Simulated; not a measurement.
One change: `C[N](C)[Hf]([OH])([Cl])[N](C)C` becomes `C[O][Hf]([Cl])([N](C)C)[N](C)C`.

PBE0-D4/def2-TZVP geometries, multiplicity 1. Each molecule was computed in one conformer, which needn't be the lowest.

Elements past krypton have def2 core potentials.

```tsv
property	`C[N](C)[Hf]([OH])([Cl])[N](C)C`
HOMO energy (PBE/def2-TZVPP) / eV	-5.15
size of the dipole moment (PBE/def2-TZVPP) / D	3.21
LUMO energy (ωB97M-V/def2-TZVPP) / eV	1.25
LUMO energy (PBE/def2-TZVPP) / eV	-0.75
HOMO energy (ωB97M-V/def2-TZVPP) / eV	-8.67
size of the dipole moment (B3LYP/def2-TZVPP) / D	3.21
```

Problem. Give the same properties after the change, and the shifts. (Estimate.)

Solution. Computed: 
```tsv
property	`C[O][Hf]([Cl])([N](C)C)[N](C)C`	shift
HOMO energy (PBE/def2-TZVPP) / eV	-5.06	0.09
size of the dipole moment (PBE/def2-TZVPP) / D	3.12	-0.09
LUMO energy (ωB97M-V/def2-TZVPP) / eV	1.33	0.08
LUMO energy (PBE/def2-TZVPP) / eV	-0.69	0.06
HOMO energy (ωB97M-V/def2-TZVPP) / eV	-8.58	0.09
size of the dipole moment (B3LYP/def2-TZVPP) / D	3.11	-0.10
```

Dipoles are sizes alone; their direction can turn.

B3LYP here is the variant with VWN-RPA as its local correlation; programs differ in this.

Positive LUMOs are unbound, so they and the gaps depend on the basis.

Wall times of runs on species here (22 to 25 atoms): PBE0-D4/def2-TZVPP single point (2 runs), 2.7 to 16 s each; PBE0-D4/def2-TZVP relaxation (2 runs), 81 s to 5.1 min each. They ran on one NVIDIA H100 GPU, with 4 threads of AMD EPYC 7R13 (where recorded). Some hosts and some GPUs were shared, so the times are rough. The program was a development build.
